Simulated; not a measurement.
Method: frozen-core CCSD(T)/cc-pVDZ // B3LYP-D3(BJ)/def2-TZVP.

Input:
```yaml
crystal:
  periodic: [false, false, false]
  atoms:
    - { symbol: C, position_ang: [-1.262854, -0.036024, 0.109088] }
    - { symbol: C, position_ang: [0.067351, 0.484875, 0.010813] }
    - { symbol: C, position_ang: [1.205914, -0.373876, -0.118252] }
    - { symbol: O, position_ang: [0.24137, 1.737655, 0.038794] }
    - { symbol: H, position_ang: [-2.082793, 0.660191, 0.204995] }
    - { symbol: H, position_ang: [-1.465997, -1.098081, 0.089953] }
    - { symbol: H, position_ang: [1.111921, -1.45088, -0.146977] }
    - { symbol: H, position_ang: [2.185087, 0.07614, -0.188412] }
basis:
  gaussian: { orbitals: cc-pVDZ }
correlation:
  method: ccsd_t
magnetization:
  spin_polarized: true
  initial_magnetization: 2
```

Output:

```
Functional definition: HF
694 factors; integrals over basis functions are off by at most 1.2e-3 eV
mean field evaluation 1: about -5187.1732 eV, gradient 2.3e1 eV
mean field evaluation 2: about -5187.1758 eV, gradient 2.3e1 eV
mean field evaluation 4: about -5190.1269 eV, gradient 3.8e0 eV
mean field evaluation 8: about -5190.5117 eV, gradient 2.2e-1 eV
mean field evaluation 16: about -5190.1240 eV, gradient 3.8e0 eV
mean field evaluation 32: about -5189.4834 eV, gradient 3.1e-1 eV
mean field -5190.51315588 eV, -190.7478402225 hartree, gradient 3.9e-6 eV, S^2 2.194976; 3 other end points of the search recorded, 0 dependent functions left out
determinant -5190.51315588 eV, -190.7478402225 hartree, with singles and doubles -5205.71033905 eV, -191.3063264031 hartree
determinant -5189.48615106 eV, -190.7100984914 hartree, with singles and doubles -5204.68170839 eV, -191.2685249234 hartree
4 core orbitals not correlated
reference -5190.51315588 eV, -190.7478402225 hartree; 12, 10 occupied and 60, 62 virtual orbitals, 694 factors
second order -13.71491580 eV of doubles, -0.00000000 eV of singles
cycle   1  -15.19900174 eV  change   -1.8e-3 eV  update   2.8e-3
cycle   2  -15.20157611 eV  change   -2.6e-3 eV  update   2.1e-3
cycle   3  -15.20233290 eV  change   -7.6e-4 eV  update   1.2e-3
cycle   4  -15.20252192 eV  change   -1.9e-4 eV  update   3.9e-4
cycle   5  -15.20350263 eV  change   -9.8e-4 eV  update   1.4e-4
cycle   6  -15.20386227 eV  change   -3.6e-4 eV  update   5.0e-5
cycle   7  -15.20386327 eV  change   -1.0e-6 eV  update   1.8e-5
cycle   8  -15.20382954 eV  change    3.4e-5 eV  update   7.6e-6
cycle   9  -15.20382970 eV  change   -1.6e-7 eV  update   2.3e-6
perturbative correction -0.44999567 eV, -0.0165370357 hartree
Total energy: -5206.16698124 eV, -191.3231076940 hartree
```
